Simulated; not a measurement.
`[SiH3]C[O][SnH3]` + `CS[Si]O` → `CS[Si]O[SiH3]` + `C[O][SnH3]`  (ligand exchange at the Si–C bond)

Gas-phase electronic energies from the program, PBE0-D4/def2-TZVP geometries. CCSD(T)/CBS adds triple-zeta CCSD(T) − MP2 to the extrapolated MP2 energy (def2 sets, frozen cores). This one scheme is used for every species. DFT in def2-TZVPP. B3LYP here is the variant with VWN-RPA as its local correlation; programs differ in this. Elements past krypton have def2 core potentials. For Sn outer-core shells are correlated without core-valence functions, which leaves a few kJ/mol of doubt a bond. Each species was taken in one conformer, which may not be the lowest.

`[SiH3]C[O][SnH3]`:

Z-matrix (Å, degrees):
```
Si
C 1 1.889
H 1 1.491 2 109.5
H 1 1.486 2 110.1 3 119.8
H 1 1.486 2 110.1 3 -119.8
O 2 1.412 1 107.8 3 -180.0
H 2 1.102 1 109.1 3 57.8
H 2 1.102 1 109.1 3 -57.8
Sn 6 1.973 2 119.0 1 180.0
H 9 1.698 6 104.0 2 -179.9
H 9 1.708 6 106.9 2 59.6
H 9 1.709 6 106.9 2 -59.5
```

`CS[Si]O`:

Cartesian coordinates in Å:
```
C 0.751 -1.317 0.323
S 0.391 0.126 -0.715
Si -1.115 1.066 0.490
O -1.472 2.392 -0.425
H 1.801 -1.298 0.608
H 0.543 -2.224 -0.243
H 0.133 -1.305 1.223
H -1.031 2.560 -1.262
```

`CS[Si]O[SiH3]`:

```xyz
11

C    -0.342    0.641   -2.114
S    -0.587   -1.153   -2.167
Si   -0.295   -1.936   -0.198
O     0.057   -0.568    0.663
Si    0.430   -0.103    2.199
H    -0.113    0.960   -1.099
H    -1.254    1.127   -2.459
H     0.481    0.901   -2.779
H     1.769    0.535    2.189
H     0.441   -1.278    3.108
H    -0.587    0.875    2.657
```

`C[O][SnH3]`:

```xyz
9

C    -1.083    0.231   -0.947
O    -0.143   -0.734   -0.556
Sn    1.098   -0.318    0.913
H    -1.677   -0.179   -1.770
H    -0.613    1.158   -1.307
H    -1.777    0.498   -0.137
H     1.999    1.058    0.447
H     2.041   -1.723    1.057
H     0.155    0.010    2.301
```

```
         level  ΔE (eV)
        PBE-D4    -0.95
        B2PLYP    -1.13
          PBE0    -1.00
         B3LYP    -1.11
 HF/def2-TZVPP    -1.30
  HF/CBS(def2)    -1.32
 MP2/CBS(def2)    -1.11
CCSD/CBS(def2)    -1.12
```

What does CCSD(T)/CBS give? (Estimate.)

The calculation gave: -1.09 eV. The listed levels differ from it by 0.14, -0.04, 0.09, -0.02, -0.21, -0.23, -0.02, -0.03 eV.

Largest T1 diagnostic among the species: 0.014.

From PBE to PBE0 (25 % exact exchange), in def2-TZVPP and without D4, ΔE moves by −0.06 eV. In def2-TZVPP, CCSD(T) changes the Hartree–Fock value by +0.20 eV (the triples alone add +0.02 eV) and MP2 changes it by +0.18 eV.

CCSD(T)/CBS has its own doubt, a few kJ/mol and more with outer-core shells, so smaller differences from it don't rank the levels.

Wall-clock times of runs on species here (8 to 12 atoms): PBE-D4/def2-TZVPP single point (4 runs), 2 to 3.4 s each on 2 to 4 threads; PBE0-D4/def2-TZVPP single point (4 runs), 2.5 to 4.6 s each on 2 to 4 threads; PBE0-D4/def2-TZVP relaxation (4 runs), 19 to 48 s each on 2 to 4 threads; CCSD(T)/def2-TZVPP single point (4 runs), 15 s to 5.3 min each on 2 to 4 threads, plus one NVIDIA H100 GPU for one of the runs; PBE0-D4/def2-TZVP vibrational analysis (2 runs), 1.7 to 2.1 min each on 2 to 4 threads. They ran on various AMD EPYC, Arm Neoverse and Intel Xeon processors (where recorded). Some hosts and some GPUs were shared, so the times are rough. The program was a development build.
